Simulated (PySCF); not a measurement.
C3H7, charge +1, singlet, geometry from GFN2-xTB (a state made from the parent by changing its charge). Base run: B3LYP/6-31G** in PySCF.

PySCF was given this input:
```python
from pyscf import gto, scf, dft

mol = gto.Mole()
mol.atom = '''
    C     1.24701992    0.22197963    0.19072894
    C     0.03215475   -0.27921982   -0.35640899
    C    -1.27506950    0.02159251    0.12017772
    H     1.91425546   -0.61745011    0.44033137
    H     1.12260656    0.88662236    1.04259355
    H     1.83835994    0.70493350   -0.60250462
    H     0.10928443   -0.94898519   -1.21132822
    H    -1.81431902   -0.91369587    0.33603075
    H    -1.89021454    0.40868774   -0.70680523
    H    -1.30460378    0.69377365    0.97469641
'''
mol.basis = '6-31g**'
mol.charge = 1
mol.verbose = 5
mol.build()

mf = dft.RKS(mol)
mf.xc = 'b3lyp'
mf.kernel()
```

Variants of this job, named by their change:

```json
[
 {"change": "base", "ΔE vs base (mEh)": "0.000", "fitting functions": "-"},
 {"change": "only_dfj = on; auxbasis = def2-universal-jfit", "ΔE vs base (mEh)": "-0.221", "fitting functions": "224"},
 {"change": "auxbasis = even-tempered beta=2.0", "ΔE vs base (mEh)": "0.000", "fitting functions": "528"},
 {"change": "auxbasis = def2-svp-ri", "ΔE vs base (mEh)": "___", "fitting functions": "___"},
 {"change": "exchange = seminumerical (SGX) (with mf = sgx.sgx_fit(mf, auxbasis='def2-universal-jfit'); with mf.with_df.dfj = True)", "ΔE vs base (mEh)": "-0.221", "fitting functions": "224"},
 {"change": "auxbasis = def2-universal-jkfit", "ΔE vs base (mEh)": "-0.065", "fitting functions": "351"},
 {"change": "auxbasis = def2-tzvp-ri", "ΔE vs base (mEh)": "-0.172", "fitting functions": "333"},
 {"change": "auxbasis = def2-universal-jfit", "ΔE vs base (mEh)": "-0.090", "fitting functions": "224"},
 {"change": "auxbasis = cc-pvtz-jkfit", "ΔE vs base (mEh)": "-0.045", "fitting functions": "447"},
 {"change": "auxbasis = cc-pvqz-jkfit", "ΔE vs base (mEh)": "-0.017", "fitting functions": "675"}
]
```

Question: Complete the blanks.

Answer: 
- auxbasis = def2-svp-ri, ΔE vs base (mEh): -3.714
- auxbasis = def2-svp-ri, fitting functions: 242

A fitting set is made for a task (jfit for Coulomb, jkfit for Coulomb and exchange, ri for correlation) and for a family of orbital bases.
